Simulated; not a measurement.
Reactions of ClFH$_{6}$N$_{2}$Si$_{2}$ (`N[SiH](F)[SiH](N)Cl`).

Isolated molecules relaxed with PBE0-D4/def2-TZVP; ΔE leaves out vibrations. CBS: MP2 limit from def2 TZ/QZ plus the TZ coupled-cluster correction, frozen cores. This one scheme is used for every species. Double bonds are as drawn, so ΔE can hold a change between cis and trans. DFT in def2-TZVPP. B3LYP here is the variant with VWN-RPA as its local correlation; programs differ in this. For Ge outer-core shells are correlated without core-valence functions, which leaves a few kJ/mol of doubt a bond. Scalar relativity is left out up to krypton. One conformer a species, not always the lowest.

```
                                                                                                 reaction  PBE0-D4 (kJ/mol)  r2SCAN-D4 (kJ/mol)  B3LYP-D4 (kJ/mol)  CCSD(T)/CBS(def2) (kJ/mol)
                                              `N[Si@H](Cl)[Si@@H](N)F` + H₂S → `N[SiH](S)Cl` + `N[SiH2]F`               -68                 -74                -69                         -77
                                         `N[Si@H](Cl)[Si@@H](N)F` + `BCS` → `BC[SiH](N)Cl` + `N[SiH](F)S`              -152                -162               -151                        -161
                             `N[Si@H](Cl)[Si@@H](N)F` + `[NH2][GeH3]` → `N[SiH](N)F` + `N[SiH](Cl)[GeH3]`               -97                -102                -98                        -102
                         `N[Si@H](Cl)[Si@@H](N)F` + `N[SiH](F)S` → `N[Si@H](F)S[Si@@H](N)Cl` + `N[SiH2]F`               -71                 -76                -73                         -78
`N[Si@H](Cl)[Si@@H](N)F` + `N[SiH](F)[Si](N)(Cl)Cl` → `N[SiH](Cl)[Si](N)(Cl)Cl` + `N[Si@H](F)[Si@@H](N)F`                 1                   2                  1                           1
                   `N[Si@H](Cl)[Si@@H](N)F` + `N[Si](N)(Cl)Cl` → `N[SiH](F)[Si](N)(Cl)Cl` + `N[SiH](N)Cl`                 3                   3                  1                           2
                       `N[Si@H](Cl)[Si@@H](N)F` + `B/C=C/[SiH3]` → `B/C=C\[SiH](N)F` + `N[SiH]([SiH3])Cl`                -7                  -8                 -5                          -8
                                       `N[Si@H](Cl)[Si@@H](N)F` + `COCF` → `N[SiH](F)OCF` + `C[SiH](N)Cl`              -197                -211               -204                        -216
                       `N[Si@H](Cl)[Si@@H](N)F` + `[BH2][GeH2][F]` → `N[SiH](Cl)[GeH2][F]` + `B[SiH](N)F`                 1                   0                  0                           1
                                         `N[Si@H](Cl)[Si@@H](N)F` + `BSC` → `CS[SiH](N)Cl` + `B[SiH](N)F`                69                  68                 66                          60
```

Largest T1 diagnostic: 0.014, for `BSC`.

Wall times of runs on species here (3 to 13 atoms): PBE0-D4/def2-TZVPP single point (27 runs), 0.25 to 14 s each on 2 to 4 threads, plus one NVIDIA H100 GPU for 5 of the runs; B3LYP-D4/def2-TZVPP single point (27 runs), 0.25 to 14 s each on 2 to 4 threads, plus one NVIDIA H100 GPU for 5 of the runs; PBE0-D4/def2-TZVP relaxation (27 runs), 0.6 s to 2.6 min each on 2 to 4 threads, plus one NVIDIA H100 GPU for 6 of the runs; PBE0-D4/def2-TZVP vibrational analysis (17 runs), 2.9 s to 4.5 min each on 2 to 4 threads, plus one NVIDIA H100 GPU for one of the runs. They ran on various AMD EPYC, Arm Neoverse and Intel Xeon processors (where recorded). Some hosts and some GPUs were shared, so the times are rough. The program was a development build.
